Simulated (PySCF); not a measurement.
**A survey of ¹⁵N NMR shifts**

A single conformation, non-relativistic Hamiltonian, gas phase, rapidly exchanging positions averaged. GFN2-xTB geometry; GIAO PBE0/pcSseg-1 shieldings; PySCF.

Shieldings were converted by a linear fit to measured shifts: ¹⁵N (scatter 6.3 ppm rms vs CH3NO2, solution or neat liquid). A few per cent of atoms miss by over 2 rms, more outside the fitted compound classes.

Q: Give the ¹⁵N shifts of `C=Cc1nc(CO[SiH3])no1`, `C=CCc1nc(O[SiH3])no1`, `C#C[Si](O)(O)O[SiH2]CC#N`, `N#C/C([SiH3])=C(/CF)[SiH2]F`.

A: 
| compound | environment | δ (ppm) |
| --- | --- | --- |
| [CH2:1]=[CH:2][c:3]1[n:4][c:5]([CH2:6][O:7][SiH3:8])[n:9][o:10]1 | N9: pyridine-type nitrogen of an azole | -34.4 |
| [CH2:1]=[CH:2][c:3]1[n:4][c:5]([CH2:6][O:7][SiH3:8])[n:9][o:10]1 | N4: pyridine-type nitrogen of an azole | -148.2 |
| [CH2:1]=[CH:2][CH2:3][c:4]1[n:5][c:6]([O:7][SiH3:8])[n:9][o:10]1 | N9: pyridine-type nitrogen of an azole | -65.1 |
| [CH2:1]=[CH:2][CH2:3][c:4]1[n:5][c:6]([O:7][SiH3:8])[n:9][o:10]1 | N5: pyridine-type nitrogen of an azole | -155.5 |
| C#C[Si](O)(O)O[SiH2]CC#N | nitrile nitrogen | -121.1 |
| N#C/C([SiH3])=C(/CF)[SiH2]F | nitrile nitrogen | -90.8 |

Q: Order these by ¹⁵N shift, lowest first.
A. C#CC[C@H](CC(C)=S)N[SiH3]
B. C=C(C#N)C[SiH2][SiH2][SiH2]Cl
C. FC(F)(F)C/C=N/[SiH3]

A: A (-359.2 ppm, nitrogen bonded to C, Si, H), B (-102.0 ppm, nitrile nitrogen), C (-28.7 ppm, imine nitrogen).

Timing: 7 timed runs behind this (PBE0/pcSseg-1 NMR shielding; inputs of 14 to 23 atoms) needed 48 s to 3 min of wall time each (median 82 s), on one thread of Arm Neoverse N1 or Arm Neoverse V1. The hosts were shared with other jobs.
